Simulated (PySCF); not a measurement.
[Ac(H2O)7]3+ at several levels of theory

Computed with PySCF 2.14.0 (density fitting, no spin-orbit coupling) at the geometry relaxed with BP86:

```xyz
22
[Ac(H2O)7]3+ (singlet; a saddle point, relaxed within its symmetry)
Ac    0.0000    0.0000    0.0000
O    -0.0014    0.0000    2.6229
H     0.7683    0.0000    3.2403
H    -0.7722    0.0000    3.2389
O    -0.0014    0.0000   -2.6229
H     0.7683    0.0000   -3.2403
H    -0.7722    0.0000   -3.2389
O     2.6590    0.0000    0.0000
H     3.2747    0.0000    0.7680
H     3.2747    0.0000   -0.7680
O     0.8154    2.5155    0.0000
H     0.9902    3.1013    0.7715
H     0.9902    3.1013   -0.7715
O    -2.1449    1.5622    0.0000
H    -2.6250    1.9449    0.7695
H    -2.6250    1.9449   -0.7695
O    -2.1449   -1.5622    0.0000
H    -2.6250   -1.9449    0.7695
H    -2.6250   -1.9449   -0.7695
O     0.8154   -2.5155    0.0000
H     0.9902   -3.1013    0.7715
H     0.9902   -3.1013   -0.7715
```

| level | basis | state | HOMO (eV) | gap (eV) | charge on Ac1 (e) | population of f-type functions on Ac1 (core shells left out) | dipole about the centre of mass (D) | largest force component (eV/Å) |
| --- | --- | --- | --- | --- | --- | --- | --- | --- |
| BP86 | Ac Stuttgart RSC 1997 with ECP60, O def2-SVP, H def2-SVP | singlet | -18.68 | 5.97 | 1.05 | 0.41 | 0.02 | 0.00 |
| HF | the same | singlet | -25.39 | 16.63 | 1.83 | 0.23 | 0.02 | 2.15 |

Charges are Mulliken's, which hang on the basis. The relaxation used the grid (50, 194), these runs (75, 302) or, all-electron (x2c bases, spin-free X2C Hamiltonian), (99, 590).

Problem. A further run in the first row's basis gives HOMO (eV) -20.49, gap (eV) 8.73, charge on Ac1 (e) 1.29, population of f-type functions on Ac1 (core shells left out) 0.35, dipole about the centre of mass (D) 0.02, largest force component (eV/Å) 0.65. Which level was it?
A. PBE0
B. TPSSh
C. r2SCAN

Solution. A. The others give HOMO -19.46 eV (TPSSh); -19.05 eV (r2SCAN).

In the first row's basis the gap widens with exact exchange: 6.0 to 6.7 eV for BP86, r2SCAN (none); 7.4 to 8.7 eV for TPSSh, PBE0 (a fixed share); 16.6 eV for Hartree–Fock (rising or full at long range).

Timing: 5 timed runs behind this (inputs of 22 atoms) took 22 to 73 s of wall time each (median 46 s), on 4 threads of Arm Neoverse V1. The hosts were shared with other jobs, which can slow a run.
